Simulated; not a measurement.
Results at the PBE0-D4/def2-TZVP geometry: LUMO energy (ωB97M-V/def2-TZVPP) 2.28 eV; LUMO energy (PBE/def2-TZVPP) -0.63 eV; size of the dipole moment (PBE/def2-TZVPP) 0.49 D.

Each molecule was computed in one conformer, which needn't be the lowest.

Problem. Which molecule gave them?
A. `Cc1ncc[nH]1`
B. `C=C(C)CC(C)(C)C`
C. `CC1(C)CCCC(C)(C)N1`
D. `CC[C@@H]1CCC[C@H]1C`

Solution. B. The others give `Cc1ncc[nH]1`: 2.18, -0.20, 3.54; `CC1(C)CCCC(C)(C)N1`: 2.34, 0.14, 0.56; `CC[C@@H]1CCC[C@H]1C`: 2.64, 0.42, 0.06.

Wall time of a run on species here: PBE0-D4/def2-TZVP vibrational analysis, 3.1 min. It ran on 4 threads of Arm Neoverse V1. Shared host; development build.
